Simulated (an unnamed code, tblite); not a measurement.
Cost and result up the ladder for trans-Cr(H2O)2(hfac)2 (C₁₀H₆CrF₁₂O₆) (35 atoms). Total charge 0; quintet. Geometry: PBE-D4/def2-SVP.

```xyz
35

Cr    0.100   -0.117   -0.029
O     0.672    1.906   -1.259
H     1.619    2.129   -1.175
H     0.237    2.491   -0.606
O    -1.350   -1.411    1.425
H    -1.466   -2.323    1.096
H    -2.166   -0.954    1.135
O    -0.225    1.299    1.348
C     0.407    1.421    2.452
C    -0.137    2.553    3.339
F    -1.431    2.335    3.640
F    -0.055    3.729    2.674
F     0.548    2.682    4.495
C     1.512    0.674    2.885
C     2.087   -0.342    2.091
C     3.333   -1.052    2.662
F     3.824   -1.955    1.807
F     3.020   -1.681    3.819
F     4.305   -0.150    2.940
O     1.698   -0.742    0.949
H     1.959    0.905    3.860
O     0.576   -1.234   -1.578
C    -0.093   -1.359   -2.655
C     0.594   -2.255   -3.703
F     0.741   -3.505   -3.215
F     1.817   -1.774   -3.998
F    -0.113   -2.335   -4.852
C    -1.347   -0.790   -2.955
C    -2.057   -0.024   -2.015
C    -3.449    0.519   -2.380
F    -3.483    1.858   -2.241
F    -4.376   -0.009   -1.546
F    -3.810    0.217   -3.645
O    -1.698    0.270   -0.826
H    -1.792   -0.973   -3.938
```

The unnamed code on 2 threads of AMD EPYC 7R13 on a shared host and a share (18 GiB) of an NVIDIA H100 80GB HBM3; xTB runs through tblite. Times are rough, summed over both states, and most runs start from the orbitals of an earlier one. No level here is sound enough to serve as a yardstick. The other state is a triplet at its own geometry.

The xTB rows come from tblite. Correlated methods freeze 33 core orbitals; core or outer-core shells of Cr are correlated, in sets that lack core-valence functions. The rows differ in basis, and correlated rows in double-zeta sets carry the largest basis error. Single mean-field runs in def2-TZVP are fitted with def2-universal-jkfit. The name describes the quintet; other states may take another shape.

Run but left out: HF/STO-3G (quintet: ⟨S²⟩ 6.32, where a pure state has 6.00); HF/def2-SVP, HF/def2-TZVP, r2SCAN-D4/def2-TZVP, B97M-V/def2-TZVP, PBE0-D4/def2-TZVP, MP2/def2-SVP (triplet: ⟨S²⟩ 2.45 to 3.17, where a pure state has 2.00).

Correlated methods converge slowly with the basis, most of all in double-zeta sets.

xTB has no spin-polarisation term.

```tsv
level	functions	wall time
GFN2-xTB	127	-
GFN1-xTB	133	-
LDA (SPW92)/def2-TZVP	949	21 s
PBE-D4/def2-TZVP	949	30 s
RPA@PBE/def2-SVP	453	33 s
```

Question: Estimate what each level gives for the triplet − quintet (eV).

Answer: 
```tsv
level	triplet − quintet (eV)	remarks
GFN2-xTB	-1.46	–
GFN1-xTB	-1.50	–
LDA (SPW92)/def2-TZVP	-1.09	spin-contaminated (⟨S²⟩ 2.17) (triplet)
PBE-D4/def2-TZVP	-0.54	spin-contaminated (⟨S²⟩ 2.22) (triplet)
RPA@PBE/def2-SVP	0.04	spin-contaminated (⟨S²⟩ 2.20) (triplet)
```
